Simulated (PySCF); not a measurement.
M06-2X on Es (einsteinium, neutral)

Configuration: [Rn] 5f11 6d1 7s1, one real determinant (an excited configuration). Computed with PySCF 2.14 in cc-pVDZ-X2C (9s8p6d4f1g, 100 functions), with scalar relativity by spin-free X2C-1e.

```json
{
 "Total energy": "-33831.60 hartree",
 "One-electron energy": "-45822.54 hartree",
 "Hartree (Coulomb) energy": "12554.21 hartree",
 "Exchange-correlation energy": "-563.27 hartree",
 "⟨S²⟩": "8.7567",
 "⟨L²⟩": "40.008",
 "Sum of ⟨r⟩": "57.88 bohr",
 "Sum of ⟨r²⟩": "86.71 bohr²",
 "Traceless quadrupole moment −½Σ⟨3z² − r²⟩ along its main axis": "-3.67 e·bohr²",
 "Langevin diamagnetic susceptibility": "-68.7 ×10⁻⁶ cm³/mol",
 "Time after the integrals": "about 29 core-seconds"
}
```

```tsv
shell	electrons	mean orbital energy (hartree)	spread (hartree)	rms radius, mean of both spins (bohr)
1s α	1	-5096.51428	0	0.0136
1s β	1	-5096.51330	0	0.0136
2s α	1	-983.09622	0	0.0552
2s β	1	-983.09426	0	0.0552
2p α	3	-803.70378	0.00061	0.0531
2p β	3	-803.70211	0.00032	0.0531
3s α	1	-255.40599	0	0.141
3s β	1	-255.39030	0	0.141
3p α	3	-206.08240	0.00368	0.148
3p β	3	-206.06406	0.00259	0.148
3d α	5	-164.08459	0.00522	0.136
3d β	5	-164.06309	0.00147	0.136
4s α	1	-68.47497	0	0.302
4s β	1	-68.46029	0	0.302
4p α	3	-52.21952	0.00558	0.328
4p β	3	-52.20514	0.00418	0.328
4d α	5	-36.34626	0.00939	0.343
4d β	5	-36.33058	0.00438	0.343
4f α	7	-20.64145	0.01078	0.334
4f β	7	-20.61268	0.02492	0.334
5s α	1	-16.00911	0	0.613
5s β	1	-15.96756	0	0.613
5p α	3	-10.66311	0.00966	0.692
5p β	3	-10.60288	0.00587	0.692
5d α	5	-5.20187	0.02156	0.812
5d β	5	-5.09321	0.01230	0.812
6s α	1	-2.40561	0	1.36
6s β	1	-2.30112	0	1.36
6p α	3	-1.08217	0.00558	1.72
6p β	3	-0.99481	0.00736	1.72
5f α	7	-0.32853	0.01978	1.30
5f β	4	-0.24648	0.01284	1.30
7s α	1	-0.19634	0	4.21
6d α	1	-0.08064	0	3.85
```

⟨L²⟩ = 40.01 against 72 for a pure L term, so this real determinant mixes terms. Spin-orbit coupling, absent here, splits the open shell strongly.

Densities and radii are taken from the X2C orbitals without a picture-change correction, which distorts them close to the nucleus.
